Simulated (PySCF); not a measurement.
# Electron correlation in No⁸⁹⁺ (nobelium, charge +89)

[Ne] 3s2 3p1, 2P determinant. Calculation: PySCF 2.14, in an uncontracted even-tempered set (16 s from 35 bohr⁻², ratio 2.5; 13 p from 45 bohr⁻², ratio 2.5; 4 d from 170 bohr⁻², ratio 2.7; 4 f from 250 bohr⁻², ratio 2.7); the spin-free X2C one-electron Hamiltonian (Gaussian nucleus). Frozen: 1s2; 11 electrons correlated; the 18 highest virtual orbitals of each spin left out.

| level | correlation energy (mhartree) |
| --- | --- |
| CCSD | -553.24 |
| (T) | -0.13 |
| CCSD(T) | -553.37 |

Diagnostics: T1 = 8.5e-05, D1 = 0.0004, largest double amplitude 0.013.

Spin-orbit coupling, absent here, splits the open shell strongly.

Cost of the coupled-cluster step: roughly 40 core-seconds, for 11 correlated electrons.

Iterations:

```
CC2 = 0
CCSD nocc = (np.int64(6), np.int64(5)), nmo = (84, 84)
frozen orbitals [[0, 85, 86, 87, 88, 89, 90, 91, 92, 93, 94, 95, 96, 97, 98, 99, 100, 101, 102], [0, 85, 86, 87, 88, 89, 90, 91, 92, 93, 94, 95, 96, 97, 98, 99, 100, 101, 102]]
max_cycle = 100
direct = 0
conv_tol = 1e-08
conv_tol_normt = 1e-06
diis_space = 8
diis_start_cycle = 0
Init t2, MP2 energy = -0.548415039497571
Init E_corr(UCCSD) = -0.548415039497571
cycle = 1  E_corr(UCCSD) = -0.552796309297283  dE = -0.0043812698  norm(t1,t2) = 0.00165379
cycle = 2  E_corr(UCCSD) = -0.553202320124762  dE = -0.000406010827  norm(t1,t2) = 0.000154289
cycle = 3  E_corr(UCCSD) = -0.553241127235897  dE = -3.88071111e-05  norm(t1,t2) = 1.50512e-05
cycle = 4  E_corr(UCCSD) = -0.553241051785298  dE = 7.54505994e-08  norm(t1,t2) = 1.85791e-07
cycle = 5  E_corr(UCCSD) = -0.553241051904265  dE = -1.1896728e-10  norm(t1,t2) = 2.81739e-09
UCCSD converged
E(UCCSD) = -24814.74336392965  E_corr = -0.553241051904265
UCCSD(T) correction = -0.000132806061332731
```

At this charge the one-electron X2C treatment keeps the bare 1/r₁₂, with no two-electron picture change or Breit term. The effect here is smaller than on the frozen 1s shell; and a scalar Hamiltonian misses the large spin-orbit splitting of the p shells, which matters for ns² → np² pairs.
